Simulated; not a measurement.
C2H6AlBr⁺, that is AlMe2Br with one electron fewer. Total charge 1; doublet. Geometry PBE0-D4/def2-SVP; atoms count from 1.

```xyz
10

Al    0.643   -0.564   -0.168
C     0.382    1.274   -0.962
H     0.766    1.973   -0.204
H    -0.675    1.437   -1.203
H     1.035    1.178   -1.847
C    -0.942   -0.772    1.105
H    -1.763   -1.099    0.449
H    -1.136    0.179    1.616
H    -0.528   -1.567    1.748
Br    2.218   -2.040   -0.534
```

Estimate the Mulliken populations from the PBE0/def2-TZVP orbitals of the program.


```
atom  charge (e)  spin (α − β)
 Al1        0.54          0.08
  C2       -0.42          0.41
  H3        0.21          0.00
  H4        0.21         -0.01
  H5        0.22          0.01
  C6       -0.41          0.46
  H7        0.21          0.00
  H8        0.21         -0.01
  H9        0.22          0.01
Br10        0.01          0.05
```
Mulliken values and Mayer orders depend strongly on the basis.

Where does the spin sit?

Summed by element: Al 0.08, C 0.87, H 0.00, Br 0.05, of 1 unpaired in all. Largest on single atoms: C6 0.46, C2 0.41, Al1 0.08.

And the Mayer bond orders between bonded heavy atoms (over 0.3)?

Al1–C2 0.86 (2.02 Å); Al1–C6 0.81 (2.04 Å); Al1–Br10 1.45 (2.19 Å).
